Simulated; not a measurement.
Neutral erbium, configuration [Kr] 4d10 4f13 5s1 5p6 6s2 (not the ground configuration). Calculated with a radial shooting solver on a logarithmic mesh with Libxc functionals: non-relativistic Kohn-Sham, HCTH/407, spin-polarised, spherical densities, point nucleus; open shells are filled with parallel spins first (spin-orbit coupling, left out, can overturn this in heavy ions); relativity is left out, which matters for an element this heavy.

Normalised radial functions P(r) = r R(r), r in bohr:

```
   r/bohr * 5s up, o 5s down (the largest magnitude, 1.01, reaches the edge; | marks zero, & curves that meet)
 0.001382                             |&
 0.001622                             |&
 0.001903                             |&
 0.002216                             | &
   0.0026                             | &
 0.003051                             | &
 0.003552                             | &
 0.004168                             |  &
 0.004853                             |  &
 0.005695                             |  &
 0.006683                             |  o*
  0.00778                             |   &
  0.00913                             |   &
  0.01071                             |   &
  0.01247                             |   &
  0.01464                             |   &
  0.01704                             |  &
     0.02                             |  &
  0.02347                             | &
  0.02732                             &
  0.03206                            &|
  0.03732                          &  |
   0.0438                         &   |
  0.05139                       &     |
  0.05983                      *o     |
  0.07021                       &     |
   0.0824                        &    |
  0.09592                           & |
   0.1126                             |&
    0.131                             |    &
   0.1538                             |       &
   0.1805                             |        o*
   0.2101                             |       &
   0.2465                             |   &
   0.2893                           & |
   0.3368                    &        |
   0.3953                &            |
   0.4601               &             |
     0.54                   &         |
   0.6337                            &|
   0.7377                             |       &
   0.8657                             |                 &
    1.008                             |                       &
    1.183                             |                          &
    1.388                             |                         &
    1.616                             |                    *o
    1.896                             |               &
    2.225                             |         &
     2.59                             |     &
     3.04                             |  &
    3.539                             |&
    4.153                             &
    4.873                             &
    5.673                             &
    6.658                             &
    7.813                             &
    9.096                             &
    10.67                             &
    12.43                             &
    14.58                             &
```

5s up: eigenvalue -44.607 eV, 4 radial nodes at r = 0.0284, 0.107, 0.275, 0.649 bohr, <r> = 1.36 bohr, 90 % of the charge inside 1.97 bohr. 5s down (empty): eigenvalue -43.043 eV, 4 radial nodes at r = 0.0284, 0.107, 0.275, 0.649 bohr, <r> = 1.37 bohr, 90 % of the charge inside 1.99 bohr.

The calculation behind this took 0.24 s (wall time) on one thread (processor not recorded).
